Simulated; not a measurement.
Reactions of `FCOC[SiH3]`.

Gas-phase electronic energies from the program, PBE0-D4/def2-TZVP geometries. CBS: MP2 limit from def2 TZ/QZ plus the TZ coupled-cluster correction, frozen cores. This one scheme is used for every species. No spin–orbit coupling; open shells (•) take unrestricted orbitals. Elements past krypton have def2 core potentials. For Ga, Sn outer-core shells are correlated without core-valence functions, which leaves a few kJ/mol of doubt a bond. Scalar relativity is left out up to krypton. Each species was taken in one conformer, which may not be the lowest.

Problem. Order these by ΔE at CCSD(T)/CBS, lowest first. (Estimate.)
A. `FCOC[SiH3]` → `FCO[SiH3]` + `[CH2]` (triplet)
B. `FCOC[SiH3]` + `C#CS` → `C#CS[SiH3]` + `COCF`
C. `FCOC[SiH3]` + `C[NH][SnH2][OH]` → `[OH][SnH2][NH][SiH3]` + `CCOCF`
D. `FCOC[SiH3]` → `[CH2][SiH3]`• + `[O]CF`•
E. `FCOC[SiH3]` + `OBS` → `OBS[SiH3]` + `COCF`
F. `FCOC[SiH3]` + NH₃ → `NCOC[SiH3]` + H–F
G. `FCOC[SiH3]` + `BN[SiH2]C` → `BN([SiH3])[SiH2]C` + `COCF`
H. `FCOC[SiH3]` + `[OH][Ga]([OH])[SH]` → `[OH][Ga]([SH])[O][SiH3]` + `COCF`

Solution. C (-1.43 eV), H (-1.26 eV), B (-0.85 eV), E (-0.75 eV), G (-0.67 eV), F (-0.04 eV), A (+3.01 eV), D (+3.60 eV).

Largest T1 diagnostic: 0.021, for `[O]CF`•.

Wall times of runs on species here: PBE0-D4/def2-TZVP vibrational analysis (15 runs), 1.2 s to 3.8 min each. They ran on 2 to 4 threads of various AMD EPYC and Arm Neoverse processors (where recorded), plus one NVIDIA H100 GPU for one of the runs. Some shared hosts and GPUs; development build.
